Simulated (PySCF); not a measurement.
31P shifts, computed and measured

Computed: GIAO PBE0/pcSseg-2, gas phase, PySCF SCF with an in-house response code, geometries PBE0-D3(BJ)/def2-SVP, one conformer, no vibrational averaging, against isolated H3PO4 at the same level. Measured: against 85 % H3PO4, in the medium listed. The two scales can differ by a constant.

Spin-orbit coupling, left out here, shifts light nuclei bound to heavy atoms (carbon on iodine by tens of ppm).

```
                                                                                                                            compound (atom-mapped SMILES)  atom  computed / ppm  measured / ppm      medium
                                                  [CH3:1][CH2:2][CH2:3][CH2:4][CH2:5][CH2:6][PH:7](=[O:8])[CH2:9][CH2:10][CH2:11][CH2:12][CH2:13][CH3:14]    P7             4.5            35.0       CDCl3
[O:1]=[P:2]([CH2:3][c:4]1[cH:5][cH:6][c:7]([Cl:8])[cH:9][cH:10]1)([c:11]1[cH:12][cH:13][cH:14][cH:15][cH:16]1)[c:17]1[cH:18][cH:19][cH:20][cH:21][cH:22]1    P2            -2.8            29.5       CDCl3
                                                 [CH3:1][CH2:2][CH2:3][CH2:4][CH2:5][CH2:6][CH2:7][CH2:8][P:9](=[O:10])([CH2:11][CH3:12])[CH2:13][CH3:14]    P9            24.3            51.4       CDCl3
                                                    [CH3:1][C:2]([CH3:3])([CH3:4])[P:5]([C:6]([CH3:7])([CH3:8])[CH3:9])[C:10]([CH3:11])([CH3:12])[CH3:13]    P5            47.7              63  not stated
                                                  [CH3:1][CH2:2][C@H:3]([CH3:4])[P:5]([C@@H:6]([CH3:7])[CH2:8][CH3:9])[C@@H:10]([CH3:11])[CH2:12][CH3:13]    P5           -17.7             7.9  not stated
```

Task: Give computed and measured shifts for these two.

| compound (atom-mapped SMILES) | atom |
| --- | --- |
| [CH2:1]=[C:2]([c:3]1[cH:4][cH:5][cH:6][cH:7][cH:8]1)[P@:9]([CH3:10])(=[O:11])[c:12]1[cH:13][cH:14][cH:15][cH:16][cH:17]1 | P9 |
| [O:1]=[P:2]([CH2:3][c:4]1[cH:5][cH:6][c:7]([Br:8])[cH:9][cH:10]1)([c:11]1[cH:12][cH:13][cH:14][cH:15][cH:16]1)[c:17]1[cH:18][cH:19][cH:20][cH:21][cH:22]1 | P2 |

Result: 
| compound (atom-mapped SMILES) | atom | computed / ppm | measured / ppm | medium |
| --- | --- | --- | --- | --- |
| [CH2:1]=[C:2]([c:3]1[cH:4][cH:5][cH:6][cH:7][cH:8]1)[P@:9]([CH3:10])(=[O:11])[c:12]1[cH:13][cH:14][cH:15][cH:16][cH:17]1 | P9 | 1.7 | 30.7 | CDCl3 |
| [O:1]=[P:2]([CH2:3][c:4]1[cH:5][cH:6][c:7]([Br:8])[cH:9][cH:10]1)([c:11]1[cH:12][cH:13][cH:14][cH:15][cH:16]1)[c:17]1[cH:18][cH:19][cH:20][cH:21][cH:22]1 | P2 | 4.1 | 29.1 | CDCl3 |

Task: How well does this level do over the whole set?

Result: Computed less measured averages -26.4 ppm, and the scatter about that mean is 5.1 ppm (rms) over 7 compounds.

Measured values: NMR Tables: representative 31P chemical shifts referenced to 85 % H3PO4; supporting information or article, doi 10.1039/c2cc33908k; supporting information or article, doi 10.1039/d0sc01049a; supporting information or article, doi 10.1039/d2ra02812c; supporting information or article, doi 10.1039/d3gc01579c.

Timing: 7 timed runs behind this (PBE0/pcSseg-2 NMR shielding; inputs of 32 to 41 atoms) took 67 s to 3.8 min of wall time each (median 2.1 min), on 2 to 4 threads of various Arm Neoverse processors. The hosts were shared with other jobs.
